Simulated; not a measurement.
The input (input.yaml):

```yaml
crystal:
  periodic: [false, false, false]
  atoms:
    - { symbol: O, position_ang: [0.9564, -1.8891, 0.0941] }
    - { symbol: Si, position_ang: [-0.0956, -0.5168, 0.108] }
    - { symbol: F, position_ang: [-1.5718, -1.0437, -0.3508] }
    - { symbol: S, position_ang: [-0.175, 0.0254, 2.1853] }
    - { symbol: C, position_ang: [0.4398, 0.9237, -0.9327] }
    - { symbol: F, position_ang: [0.5346, 0.5927, -2.2302] }
    - { symbol: Cl, position_ang: [-0.7052, 2.2687, -0.7766] }
    - { symbol: H, position_ang: [0.5321, -2.6342, 0.4189] }
    - { symbol: H, position_ang: [-1.2485, 0.9062, 2.0701] }
    - { symbol: H, position_ang: [1.4162, 1.3158, -0.5831] }
basis:
  gaussian: { orbitals: "6-31G" }
hamiltonian:
  xc: pbe
relax:
  f_tol: 0.015
  max_steps: 40
output:
  orbitals: {}
```

Command:

```bash
$ dft run input.yaml --threads 1 --pin off --max-ram 2048MiB --backend cpu --events-out ev --progress --plain --runs-dir out
```

Hardware: 1 thread of Arm Neoverse V1, on a shared host.

Q: Roughly how long does this run take, and how much memory?

A: 67 s, with a peak of 0.21 GiB, for 10 ionic steps.
